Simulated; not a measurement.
Reactions of CH$_{7}$BSi$_{2}$ (`[SiH3]B1C[SiH2]1`).

Computed with an electronic-structure code on PBE0-D4/def2-TZVP structures; ΔE is electronic, products minus reactants. CCSD(T)/CBS adds triple-zeta CCSD(T) − MP2 to the extrapolated MP2 energy (def2 sets, frozen cores). This one scheme is used for every species. def2 core potentials past Kr. For Sc, Te outer-core shells are correlated without core-valence functions, which leaves a few kJ/mol of doubt a bond. Scalar relativity is left out up to krypton. Each species was taken in one conformer, which may not be the lowest.

(1) Order these by ΔE at CCSD(T)/CBS, lowest first. (An estimate is asked.)
A. `[SiH3]B1C[SiH2]1` + `FB(F)N[SiH3]` → `F[SiH]1CB1[SiH3]` + `FBN[SiH3]`
B. `[SiH3]B1C[SiH2]1` + `C[O][Sc]([OH])[Cl]` → `C[O][Sc]([Cl])[O][SiH3]` + `B1C[SiH2]1`
C. `[SiH3]B1C[SiH2]1` + `N=C(N)[TeH]` → `N=C([SiH3])[TeH]` + `NB1C[SiH2]1`
D. `[SiH3]B1C[SiH2]1` + `[CH2]1[NH][AlH]1` → `B1C[SiH2]1` + `[SiH3][N]1[CH2][AlH]1`
E. `[SiH3]B1C[SiH2]1` + `CBCl` → `ClB1C[SiH2]1` + `CB[SiH3]`
F. `[SiH3]B1C[SiH2]1` + `BNCC=C` → `BN([SiH3])CC=C` + `B1C[SiH2]1`
G. `[SiH3]B1C[SiH2]1` + `COCO` → `OCOC[SiH3]` + `B1C[SiH2]1`

Largest T1 diagnostic: 0.015, for `C[O][Sc]([OH])[Cl]`.

Results:

(1) C (-29.8 kcal/mol), B (-26.0 kcal/mol), D (-16.0 kcal/mol), F (-7.6 kcal/mol), A (+0.9 kcal/mol), G (+6.1 kcal/mol), E (+10.7 kcal/mol).

Wall-clock times of runs on species here: PBE0-D4/def2-TZVP vibrational analysis (15 runs), 42 s to 3.4 min each. They ran on 2 to 4 threads of various AMD EPYC, Arm Neoverse and Intel Xeon processors (where recorded), plus one NVIDIA H100 GPU for one of the runs. Some shared hosts and GPUs; development build.
